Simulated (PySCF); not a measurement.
## Computed vibrations of Gd(OCH3)3

Gd(OCH3)3 (singlet in the valence; each metal's 4f electrons, 7 of them, lie in its core potential, out of spins and levels). PySCF 2.14.0, RKS B3LYP, Gd lcecp-1-SVP with ECP53, O def2-SVP, C def2-SVP, H def2-SVP; non-relativistic Hamiltonian with scalar-relativistic core potentials where named; density fitting; no spin-orbit coupling. Central differences of gradients.

```xyz
16

Gd    0.0000    0.0000    0.0000
O     2.0924    0.0033    0.0000
C     3.4802   -0.0012    0.0000
H     3.8952    0.5147   -0.8898
H     3.8952    0.5147    0.8898
H     3.8948   -1.0301    0.0000
O    -1.0490    1.8104    0.0000
C    -1.7390    3.0146    0.0000
H    -2.3934    3.1160   -0.8898
H    -2.3934    3.1160    0.8898
H    -1.0553    3.8881    0.0000
O    -1.0433   -1.8137    0.0000
C    -1.7412   -3.0133    0.0000
H    -1.5018   -3.6307   -0.8898
H    -1.5018   -3.6307    0.8898
H    -2.8395   -2.8580    0.0000
```

Run from Python with OMP_NUM_THREADS=4. Where DIIS fails, smearing, a level shift and second-order steps follow.
It took 2.3 min on 4 threads of Arm Neoverse V2, with other jobs on the host.

**Question.** What are the harmonic wavenumbers and infrared intensities?

**Answer.** Modes are labelled in C3h; negative numbers are unstable modes, those under 60 cm⁻¹ near the noise; a finer grid moves soft modes by up to 10 cm⁻¹.
```
cm⁻¹  km/mol  symmetry
 -54       –       a''
 -54       –       e''
 -54       –       e''
  -8       –       a''
  47     0.2        e'
  47     0.2        e'
 100     0.0        a'
 157     0.0       e''
 157     0.0       e''
 172    30.6        e'
 172    30.6        e'
 196   109.3       a''
 414     0.0        a'
 424   136.9        e'
 424   136.9        e'
1178     0.0        a'
1178   131.5        e'
1178   131.5        e'
1180     0.0       e''
1180     0.0       e''
1180     4.3       a''
1185   587.5        e'
1185   587.5        e'
1222     0.0        a'
1469     2.5        e'
1469     2.5        e'
1469     0.0        a'
1472     1.7       a''
1472     0.0       e''
1472     0.0       e''
1475    69.1        e'
1475    69.1        e'
1480     0.0        a'
2946   277.4        e'
2946   277.4        e'
2950     0.0        a'
3007     0.0        a'
3008   102.2        e'
3008   102.2        e'
3008     0.0       e''
3008     0.0       e''
3009   195.6       a''
```

**Question.** Is this a minimum?

**Answer.** Probably not: 3 unstable, though so soft as to be near the noise (and 1 more above −25 cm⁻¹, within the noise); the lowest moves the atoms so:
```
Gd   0.00  0.00  0.01
O    0.00  0.00  0.00
C    0.00  0.00 -0.01
H   -0.01  0.29  0.15
H    0.01 -0.29  0.15
H    0.00  0.00 -0.35
O    0.00  0.00  0.00
C    0.00  0.00 -0.01
H   -0.25 -0.15  0.15
H    0.25  0.15  0.15
H    0.00  0.00 -0.35
O    0.00  0.00  0.00
C    0.00  0.00 -0.01
H    0.25 -0.14  0.15
H   -0.25  0.14  0.15
H    0.00  0.00 -0.35
```

An lcecp potential fixes the number of 4f electrons, so in runs with it no electron can move into or out of that shell.
